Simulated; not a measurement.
Abridged output of a molecular run:

```
Functional definition: HF
1000 factors; integrals over basis functions are off by at most 1.5e-3 eV
mean field evaluation 1: about -12078.2056 eV, gradient 3.3e1 eV
mean field evaluation 2: about -12078.2089 eV, gradient 3.3e1 eV
mean field evaluation 4: about -12080.9478 eV, gradient 3.5e0 eV
mean field evaluation 8: about -12080.9874 eV, gradient 1.5e-4 eV
mean field -12080.98736422 eV, -443.9680968476 hartree, gradient 1.5e-6 eV, S^2 0.000000; 0 other end points of the search recorded, 0 dependent functions left out
8 core orbitals not correlated: weight in the atoms' cores, before any rotation towards them, 1.000 or more for the frozen orbitals, at most 0.000 for the correlated occupied ones
reference -12080.98736422 eV, -443.9680968476 hartree; 13, 13 occupied and 79, 79 virtual orbitals, 1000 factors
second order -15.72779907 eV of doubles, -0.00000000 eV of singles
cycle   1  -16.70454239 eV  change   -9.8e-1 eV  update   8.3e-2
cycle   2  -17.17442251 eV  change   -4.7e-1 eV  update   2.5e-2
cycle   3  -17.24100515 eV  change   -6.7e-2 eV  update   9.4e-3
cycle   4  -17.23950801 eV  change    1.5e-3 eV  update   2.4e-3
cycle   5  -17.23970416 eV  change   -2.0e-4 eV  update   8.2e-4
cycle   6  -17.23964958 eV  change    5.5e-5 eV  update   2.5e-4
cycle   7  -17.23951517 eV  change    1.3e-4 eV  update   8.0e-5
cycle   8  -17.23949354 eV  change    2.2e-5 eV  update   2.7e-5
perturbative correction -0.43584289 eV, -0.0160169309 hartree
Total energy: -12098.66270065 eV, -444.6176534809 hartree
```

Its atoms:

Cartesian coordinates in Å:
```
O 0.983 1.820 -1.084
C 0.879 0.568 -0.434
C -0.570 0.334 -0.078
Si -0.890 -1.292 0.804
H 1.903 1.971 -1.312
H 1.496 0.552 0.476
H 1.239 -0.239 -1.088
H -1.177 0.363 -0.989
H -0.924 1.151 0.560
H -0.132 -1.356 2.083
H -2.339 -1.430 1.103
H -0.467 -2.443 -0.041
```

(1) Which basis set was used?
A. def2-QZVPP
B. cc-pV(Q+d)Z
C. def2-SVP
D. cc-pV(T+d)Z

(2) Write the keys of the input that set method, charge and spin (a neutral closed shell needs none for the last two).

Results:

(1) C. It gives 100 functions.

(2) 
```yaml
correlation: {method: ccsd_t}
```

Wall time of a run on this molecule (12 atoms): CCSD(T)/def2-SVP single point, 2.6 s. It ran on 4 threads of Arm Neoverse V2. The host was shared, and the program was a development build.
